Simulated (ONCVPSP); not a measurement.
## PBE ONCV dataset for sulfur, scalar-relativistic all-electron reference.

ONCVPSP 4.0.1 input, shortened (lines: element, Z, core and valence counts, functional; n l f; lmax; l rc ep ncon nbas qcut; lloc lpopt rc5 dvloc0; l nproj debl; icmod fcfact rcfact), PBE, scalar-relativistic:

```
  S 16.00    3    2        4      upf
    1    0    2.00
    2    0    2.00
    2    1    6.00
    3    0    2.00
    3    1    4.00
    2
    0    1.05    0.00    4    8    7.10
    1    1.20    0.00    4    8    7.80
    2    1.15    0.22    5   10   10.00
    4    5    0.65   -1.00
    0    2    2.30
    1    2    1.00
    2    1    2.90
    3    3.75    1.40
```

(1) Is a potential produced?

Answers

(1) No. ONCVPSP 4.0.1 stopped with "optimize: ERROR ps0norm > uunorm, code will stop": the continuity conditions at rc already need more norm inside rc than the all-electron wave has, so norm conservation cannot be met. It happened in the s channel.

Timing: the ONCVPSP run behind this lasted 0.21 s of wall time on one thread (processor not recorded).
